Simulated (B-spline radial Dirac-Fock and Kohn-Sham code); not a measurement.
# X-ray scattering factor of U⁸⁶⁺

System: U⁸⁶⁺, configuration [He] 2s2 2p2.

Model: Dirac-Fock densities. Program: an atomic code on a B-spline grid. f₀ is the Fourier transform of the spherical electron density, S the Waller-Hartree incoherent function, and s = sin θ/λ.

| s (Å⁻¹) | f₀ | S |
| --- | --- | --- |
| 0 | 6.000 | 0.000 |
| 0.07 | 5.999 | 0.001 |
| 0.08 | 5.999 | 0.001 |
| 0.1 | 5.999 | 0.002 |
| 0.13 | 5.998 | 0.003 |
| 0.16 | 5.997 | 0.004 |
| 0.2 | 5.996 | 0.006 |
| 0.25 | 5.994 | 0.010 |
| 0.31 | 5.990 | 0.015 |
| 0.38 | 5.985 | 0.022 |
| 0.47 | 5.977 | 0.034 |
| 0.59 | 5.964 | 0.053 |
| 0.73 | 5.945 | 0.081 |
| 0.91 | 5.915 | 0.126 |
| 1.13 | 5.870 | 0.192 |
| 1.41 | 5.799 | 0.294 |
| 1.76 | 5.692 | 0.449 |
| 2.18 | 5.537 | 0.666 |
| 2.72 | 5.303 | 0.985 |
| 3.38 | 4.978 | 1.412 |
| 4.21 | 4.532 | 1.961 |
| 5.23 | 3.972 | 2.591 |
| 6.51 | 3.319 | 3.242 |

f₀ starts at the number of electrons, 6. The sum of ⟨r²⟩ over the electrons is 0.01409 bohr².

Values without a named source are computed, but for edge energies of neutral atoms, which are taken from tables.
